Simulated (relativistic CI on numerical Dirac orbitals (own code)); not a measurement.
## Es³⁺ (5f10) in a crystal field

Calculated by Dirac-Coulomb-Breit CI, separate exchange-only KLI orbitals for each configuration, QED by a radiative potential, valence Slater integrals scaled by 0.85, one configuration in a parametric crystal field (own radial code).

Field parameters in Wybourne normalisation; cubic f-shell fields have B⁴₄ = √(5/14) B⁴₀ and B⁶₄ = −√(7/2) B⁶₀. The field is a parameter set, without covalency.

S is read from ⟨S²⟩ = S(S + 1).

Powder χT (cm³ K mol⁻¹) by Van Vleck's formula, with temperature-independent terms:

```csv
Field,2 K,5 K,10 K,20 K,50 K,100 K,200 K,300 K
"D3d, B20 = -3110, B40 = 2490, B43 = -740, B60 = 950, B63 = -990, B66 = -1990 cm⁻¹",0.63,1.58,3.15,5.96,9.59,11.1,12.1,12.6
"D3d, B20 = 2720, B40 = -710, B43 = 140, B60 = -450, B63 = 1390, B66 = -280 cm⁻¹",9.29,10,10.5,10.8,11.3,12,12.7,13
"D4h, B20 = -130, B40 = -2360, B44 = 2640, B60 = 40, B64 = -1610 cm⁻¹",6.66,7.94,8.96,9.72,10.7,11.7,12.6,12.9
"D4h, B20 = 1310, B40 = 360, B44 = 3500, B60 = 1970, B64 = -2490 cm⁻¹",0.342,0.854,1.71,3.41,7.74,10.4,11.7,12.3
"D4h, B20 = 2650, B40 = 4040, B44 = -250, B60 = -670, B64 = 2260 cm⁻¹",6.97,9.72,10.5,10.8,11.4,11.9,12.3,12.7
"Oh, B40 = -2120, B60 = -560 cm⁻¹",6.61,7,7.66,8.81,10.9,12.2,12.9,13.1
```

Problem. For D4h, B20 = -130, B40 = -2360, B44 = 2640, B60 = 40, B64 = -1610 cm⁻¹: what effective moment follows at 300 K?

Solution. μ_eff = √(8χT) = 10.16 μB. The LS value g√(J(J + 1)) of the free ion's 5I_8 level is 10.61 μB. The level holds only 76 % of that term, so intermediate coupling accounts for much of any difference.
